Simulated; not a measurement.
All-electron atom: Ba+ in [Xe] 6s1. Calculated with a radial shooting solver on a logarithmic mesh with Libxc functionals: scalar-relativistic Kohn-Sham, PBE, spin-unpolarised, spherical densities, finite nucleus; Fermi nuclear charge, rms radius 4.8378 fm.

Unscreened Slater integrals over Kohn-Sham orbitals (hartree).

\begin{tabular}{lr}
integral & value \\ \hline
F0(6s,6s) & 0.20786 \\
F0(6s,5p) & 0.25662 \\
G1(6s,5p) & 0.020915 \\
F0(6s,5s) & 0.26097 \\
G0(6s,5s) & 0.011449 \\
F0(6s,4d) & 0.27421 \\
G2(6s,4d) & 0.0075860 \\
F0(5p,5p) & 0.47138 \\
F2(5p,5p) & 0.25415 \\
F0(5p,5s) & 0.50511 \\
G1(5p,5s) & 0.33709 \\
F0(5p,4d) & 0.58980 \\
F2(5p,4d) & 0.16668 \\
G1(5p,4d) & 0.048346 \\
G3(5p,4d) & 0.046433 \\
F0(5s,5s) & 0.54950 \\
F0(5s,4d) & 0.67161 \\
G2(5s,4d) & 0.076408 \\
F0(4d,4d) & 1.1262 \\
F2(4d,4d) & 0.57305 \\
F4(4d,4d) & 0.38251 \\
\end{tabular}

The run behind this took 0.11 s of wall time on one thread (processor not recorded).
